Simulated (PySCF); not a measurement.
A PySCF script (with the pyscf-properties extension) for the NMR shieldings of `InChI=1S/C5H9BOSi/c1-4-3-7-6-8-5(4)2/h6H,1-3,8H2`, on a GFN2-xTB geometry:

```python
import basis_set_exchange as bse
import numpy as np
from pyscf import gto, dft
from pyscf.prop import nmr

atoms = """
C     1.859609   -0.452028   -1.042879
C     0.832743   -0.377847   -0.202965
C     0.182665   -1.626954    0.341649
O    -1.109073   -1.886907   -0.189303
B    -2.067236   -0.975366   -0.294633
Si   -1.687002    0.882839    0.235747
C     0.223010    0.891008    0.210894
C     0.968054    1.935474    0.557894
H     2.311165    0.434408   -1.453900
H     2.277945   -1.394983   -1.353606
H     0.097238   -1.544117    1.433510
H     0.794834   -2.503752    0.106524
H    -3.064883   -1.410476   -0.743479
H    -2.113767    1.981831   -0.646430
H    -2.076274    1.296290    1.599485
H     0.516191    2.866856    0.854593
H     2.047782    1.895754    0.576988
"""
names = dict.fromkeys(["C", "O", "B", "Si", "H"], "pcSseg-1")
basis = {el: gto.basis.parse(bse.get_basis(n, elements=[el], fmt="nwchem")) for el, n in names.items()}
mol = gto.M(atom=atoms, basis=basis, charge=0, verbose=0)
mf = dft.RKS(mol, xc="PBE0")
mf.grids.level = 2
mf.grids.alignment = dft.numint.BLKSIZE   # the property module wants whole blocks of grid points
mf.conv_tol = 1e-9
mf.kernel()

calc = nmr.RKS(mf)   # GIAO
C = mf.mo_coeff
Co = C[:, mf.mo_occ > 0]
resp = mf.gen_response(singlet=True, hermi=2)
def vind(x):   # induced exchange potential for any number of trial vectors
    d = np.einsum("pi,xij,qj->xpq", C, 2 * x.reshape(-1, C.shape[1], Co.shape[1]), Co, optimize=True)
    return np.einsum("xpq,pi,qj->xij", resp(d - d.transpose(0, 2, 1)), C, Co, optimize=True).ravel()
mo1, _ = nmr.rhf.solve_mo1(calc, with_cphf=vind)
sigma = calc.kernel(mo1)
for i, s in enumerate(sigma):   # ppm
    print("%2d %-2s %9.2f" % (i, mol.atom_pure_symbol(i), np.trace(s) / 3))
```

Problem. What does it print?

Solution. 
```
 0 C      67.39
 1 C      27.20
 2 C     110.68
 3 O      44.71
 4 B      42.15
 5 Si    444.74
 6 C      35.79
 7 C      51.76
 8 H      26.25
 9 H      26.42
10 H      27.08
11 H      26.67
12 H      25.50
13 H      27.51
14 H      27.45
15 H      26.06
16 H      25.20
```

These numbers come from an equivalent density-fitted implementation of the same equations, which agrees with the script to about 0.01 ppm for H and up to a few tenths of a ppm for heavy atoms, so last digits may differ.

Size and cost of the density-fitted run: 188 basis functions, 66 s wall time on 1 thread of an Arm Neoverse N1, shared host; peak memory 0.84 GiB.
